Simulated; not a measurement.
Consider the redistribution: `[F][Hf]([F])([Cl])[Br]` + `F[SiH]1CO1` → `[F][Hf]([F])([F])[Cl]` + `Br[SiH]1CO1`.

Program: an electronic-structure code. Geometries: PBE0-D4/def2-TZVP. ΔE: electronic, gas phase. CBS: MP2 limit from def2 TZ/QZ plus the TZ coupled-cluster correction, frozen cores. Functionals use def2-TZVPP. B3LYP here is the variant with VWN-RPA as its local correlation; programs differ in this. HSE06 is defined as in plane-wave codes. Elements past krypton have def2 core potentials. For Br, Hf outer-core shells are correlated without core-valence functions, which leaves a few kJ/mol of doubt a bond. Scalar relativity is left out up to krypton.

`[F][Hf]([F])([Cl])[Br]`:

```xyz
5

F     0.093   -1.931    0.234
Hf   -0.031   -0.057    0.085
F    -1.204    0.560    1.425
Cl    2.074    0.883    0.411
Br   -0.932    0.545   -2.155
```

`F[SiH]1CO1`:

Cartesian coordinates in Å:
```
F -0.392 0.891 1.902
Si -0.002 -0.191 0.812
C -0.154 0.139 -0.940
O 1.183 0.179 -0.250
H 0.019 -1.501 1.478
H -0.203 -0.637 -1.699
H -0.451 1.120 -1.303
```

`[F][Hf]([F])([F])[Cl]`:

Cartesian coordinates in Å:
```
F 0.451 -0.047 -1.865
Hf 0.046 -0.060 -0.018
F -0.824 -1.685 0.405
F 1.660 0.041 0.962
Cl -1.333 1.752 0.515
```

`Br[SiH]1CO1`:

Cartesian coordinates in Å:
```
Br 0.120 2.464 0.957
Si 0.456 0.332 0.569
C -0.585 -0.608 -0.553
O 0.761 -0.132 -0.980
H 1.295 -0.235 1.638
H -0.657 -1.693 -0.526
H -1.390 -0.127 -1.104
```

Problem. Is it downhill or uphill in electronic energy at CCSD(T)/CBS, and by how much? (Estimate.)

Solution. The calculation gave: Uphill: ΔE = +6.8 kcal/mol.

Problem. What do these levels give: PBE-D4, BLYP-D4, B3LYP-D4, HSE06-D4, BHLYP-D4, PBE-QIDH, r2SCAN0, BHLYP, HF/def2-SVP, MP2/def2-SVP, CCSD(T)/def2-SVP, HF/def2-TZVPP? (Best estimate.)

Solution. Computed: PBE-D4 2.9, BLYP-D4 3.9, B3LYP-D4 5.5, HSE06-D4 4.8, BHLYP-D4 7.7, PBE-QIDH 6.6, r2SCAN0 6.6, BHLYP 7.9, HF/def2-SVP 5.3, MP2/def2-SVP 2.5, CCSD(T)/def2-SVP 2.3, HF/def2-TZVPP 10.1 kcal/mol.

Largest T1 diagnostic among the species: 0.016.

From PBE to PBE0 (25 % exact exchange), in def2-TZVPP and without D4, ΔE moves by +1.8 kcal/mol. Leaving LDA and LC-ωPBE aside and taking each functional with its dispersion term where it has one, the values, not all of them listed here, spread over 5.7 kcal/mol, from revPBE-D4 to BHLYP-D4. LDA lies +1.4 kcal/mol from PBE without D4.

Wall-clock times of runs on species here (5 to 7 atoms): revPBE-D4/def2-TZVPP single point (4 runs), 1.2 to 2.9 s each; PBE-D4/def2-TZVPP single point (4 runs), 1.4 to 3 s each; PBE0-D4/def2-TZVPP single point (4 runs), 1.6 to 3.9 s each; B3LYP-D4/def2-TZVPP single point (4 runs), 2.3 to 6 s each; PBE0-D4/def2-TZVP relaxation (4 runs), 8.5 to 29 s each; PBE0-D4/def2-TZVP vibrational analysis (4 runs), 42 s to 2.4 min each. They ran on 2 to 4 threads of various AMD EPYC, Arm Neoverse and Intel Xeon processors. The hosts were shared, so the times are rough. The program was a development build.
